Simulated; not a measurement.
Input:

Input:
```yaml
crystal:
  periodic: [false, false, false]
  atoms:
    - {symbol: Pt, position_ang: [-0.00000000, -0.00000000, -0.16157079]}
    - {symbol: O, position_ang: [0.00000000, 0.00000000, 1.57531520]}
basis:
  gaussian:
    orbitals: def2-TZVP
hamiltonian:
  xc: {name: HF}
magnetization: {spin_polarized: true, initial_magnetization: 2}
relax: {f_tol: 0.003, max_steps: 100}
```

**Question.** Which total energy does the run end on?

**Answer.** -193.22781 Eh (HF/def2-TZVP). The basis has 71 functions. The run ends on an unrestricted triplet solution (⟨S²⟩ = 2.01) with only one of its two unpaired electrons in a π orbital, so this is not the energy of PtO's ³Σ⁻ ground state, which has both in π orbitals.
